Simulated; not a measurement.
Rf3+, 101 electrons, occupied as [Rn] 5f14 7s1. All-electron calculation, Dirac Kohn-Sham, PBEsol, spin-unpolarised, spherical densities, point nucleus. Program: a radial shooting solver on a logarithmic mesh with Libxc functionals.

Spin-orbit splittings of the eigenvalues, e(l+1/2) - e(l-1/2), with zeta = 2 splitting/(2l+1) and mean radii in bohr:

shell,occ.,splitting (eV),zeta (eV),<r> j=l-1/2,<r> j=l+1/2
2p,6,7207,4805,0.03660,0.04864
3p,6,1713,1142,0.1130,0.1345
3d,10,317.3,126.9,0.1151,0.1211
4p,6,473.4,315.6,0.2575,0.2978
4d,10,81.62,32.65,0.2904,0.3017
4f,14,23.19,6.627,0.2827,0.2880
5p,6,127.1,84.75,0.5387,0.6224
5d,10,18.49,7.395,0.6733,0.7010
5f,14,3.003,0.8581,0.9228,0.9506
6p,6,21.06,14.04,1.251,1.504

The calculation behind this needed 0.22 s on one thread (processor not recorded).
